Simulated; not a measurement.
A nudged elastic band was laid between two geometries of C3H7AlO2 (13 atoms, charge 0, multiplicity 1).

These are results of an electronic-structure code, RKS B3LYP-D4/6-31G, not measurements.

* movable images: 7
* climbing image: yes
* spring: 5.0 eV/Å²
* optimiser: quadratic models (default)
* start path: IDPP
* force threshold: 0.05 eV/Å
* iteration limit: 54
* end points: relaxed

Image 0:

```xyz
13
Properties=species:S:1:pos:R:3
C -1.643 -0.335 -0.210
C -0.382 0.302 0.278
Al 1.421 -0.455 0.699
O 1.695 -2.128 0.485
C 0.027 1.621 -0.268
O 0.839 0.553 -0.961
H -1.546 -1.421 -0.293
H -2.422 -0.134 0.541
H -1.987 0.070 -1.170
H 2.442 0.402 1.562
H 1.582 -2.935 -0.013
H 0.625 2.300 0.338
H -0.630 2.125 -0.973
```

Image 8:

```xyz
13
Properties=species:S:1:pos:R:3
C -1.793 -0.584 -0.372
C -0.508 -0.001 0.119
Al 1.283 -0.793 0.475
O 2.282 0.180 1.490
C -0.077 1.335 -0.370
O 0.701 0.275 -1.127
H -1.734 -1.669 -0.497
H -2.558 -0.384 0.394
H -2.134 -0.133 -1.313
H 1.579 -2.321 0.137
H 3.163 0.214 1.868
H 0.551 1.962 0.257
H -0.733 1.883 -1.045
```

Q: What changes between the two ends?

A: No bond is made or broken. The dihedral C1–C2–Al3–H10 goes from -164 to 4°.

Q: What energy profile does the band end with?

A: The forces met the threshold. The highest image is number 4 of 0 to 8, 0.31 eV above the first end and 0.34 eV above the last; the last end lies 0.03 eV below the first. A vibrational analysis at the climbing image gives one clearly imaginary mode, 48i cm⁻¹: a first-order saddle point. Limits of this set-up: no polarisation functions.

| image | path coordinate (Å) | energy (eV) | dihedral C1–C2–Al3–H10 (°) |
| --- | --- | --- | --- |
| 0 | 0.00 | 0.00 | -164 |
| 1 | 1.42 | 0.11 | 180 |
| 2 | 2.83 | 0.21 | 172 |
| 3 | 4.25 | 0.27 | 142 |
| 4 | 5.66 | 0.31 | 103 |
| 5 | 6.48 | 0.30 | 82 |
| 6 | 7.31 | 0.26 | 61 |
| 7 | 8.13 | 0.08 | 25 |
| 8 | 8.95 | -0.03 | 4 |

Q: What is the geometry of the highest image?

A: 
```xyz
13
Properties=species:S:1:pos:R:3
C -1.249 -0.545 -0.924
C -0.067 0.210 -0.352
Al 1.377 -0.741 0.603
O 0.990 -1.241 2.201
C -0.224 1.679 -0.146
O 0.538 1.224 -1.338
H -0.926 -1.376 -1.564
H -1.862 -0.960 -0.113
H -1.877 0.117 -1.533
H 2.809 -1.071 -0.024
H 1.338 -1.680 2.980
H 0.358 2.213 0.602
H -1.184 2.137 -0.378
```

Q: What are the harmonic wavenumbers there?

A: 48i, 120, 168, 199, 256, 345, 370, 383, 431, 485, 534, 663, 691, 805, 869, 926, 1014, 1079, 1120, 1163, 1225, 1301, 1453, 1525, 1538, 1558, 1894, 3029, 3103, 3107, 3116, 3204, 3920 cm⁻¹.

The band took 20 iterations and roughly 12 core-minutes.

The run took 12 min on 1 thread of Arm Neoverse V1, on a shared host, peak memory 0.17 GiB.
